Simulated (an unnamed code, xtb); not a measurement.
System: trichloro(silyl)silane, Si$_{2}$H$_{3}$Cl$_{3}$, charge 0, multiplicity 1. SMILES: [SiH3][Si](Cl)(Cl)Cl

Atoms: Si1, Si2, Cl3, Cl4, Cl5, H6, H7, H8. Bonds: Si1-Si2, Si1-H6, Si1-H7, Si1-H8, Si2-Cl3, Si2-Cl4, Si2-Cl5.

Optimised bond lengths (Å) and angles (degrees) at several levels: GFN2-xTB with xtb; r2SCAN/def2-TZVP with the unnamed code; B3LYP-D3(BJ)/def2-TZVP with the unnamed code.

```
coordinate  GFN2-xTB  r2SCAN/def2-TZVP  B3LYP-D3(BJ)/def2-TZVP
----------  --------  ----------------  ----------------------
Si1-Si2        2.327             2.330                   2.333
Si1-H6         1.464             1.484                   1.479
Si2-Cl3        2.034             2.048                   2.056
Si2-Si1-H6     110.5             108.6                   108.5
H6-Si1-H7      108.5             110.3                   110.4
```
